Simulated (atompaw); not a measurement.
# thorium (Th): PAW (atompaw) pseudisation with LDA (PW92), scalar-relativistic reference atom.

* Element: thorium (Th)
* Generator: atompaw 4.2.0.5
* Type: PAW
* Functional: LDA (PW92)
* Relativity: scalar-relativistic
* Frozen core: [Xe] 4f14 5d10
* Valence charge: 12
* Reference configuration: 5f0 6s2 6p6 6d2 7s2 7p0
* Partial waves: 6s (bound): rc 2.70 bohr; 7s (bound): rc 2.35 bohr; 6p (bound): rc 3.00 bohr; 7p (bound, empty): rc 2.65 bohr; 6d (bound): rc 3.00 bohr; 6d channel at 1.75 Ry: rc 3.00 bohr; 5f (bound, empty): rc 2.05 bohr; 5f channel at 0.35 Ry: rc 3.00 bohr
* Local potential: bessel scheme, radius 3.00 bohr
* Core correction: smooth core density matched at 2.65 bohr
* Augmentation charge: sinc compensation charge, radius 2.65 bohr; PAW radius 3.00 bohr; waves and projectors: custom rrkj gramschmidtortho

Calculated quality:

- Cutoffs needed: 12 Ry and 18 Ry (the cutoffs (Ry, on a coarse ladder) from which the occupation-weighted sum of valence levels, in a spherical-Bessel basis at the reference potential, stays within 10 and 1 mRy of its value at 400 Ry) The cutoffs count occupied waves only; the empty 5f level needs 30 Ry at the loose tolerance.
- Ghost test: no extra level below or beside the all-electron valence levels (s, p, d, f tested) (spherical-Bessel basis up to 400 Ry, 20 bohr box)
- Lowest eigenvalue of the overlap operator: 0.08 (p channel)
- Overlap eigenvalues printed by atompaw (projector basis): 0.204, 0.264, 0.293, 0.722, 1.86, 4.67, 10.3, 3.35e+03
- Share of each valence orbital outside the PAW sphere: 6s 1 %, 7s 78 %, 6p 5 %, 7p 95 %, 6d 46 %, 5f 6 %

Generation and tests took about 14 s on one core of a shared server CPU.
